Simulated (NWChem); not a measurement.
```
      SMILES  formula  geometry optimised at
-  ---------  -------  ---------------------
A  C(=C/C)/C     C4H8          PBE0/def2-SVP
B     C1OCC1    C3H6O          PBE0/def2-SVP
C   C(CCC)#N    C4H7N          PBE0/def2-SVP
D   FC(Br)Br   CHBr2F          PBE0/def2-SVP
```

Q: Rank by dipole moment, lowest first, as NWChem gives it at B3LYP/def2-TZVP. Flexible species stand in one conformer each, which need not be the lowest.

A: A (0.23 D), D (1.14 D), B (1.88 D), C (4.24 D)
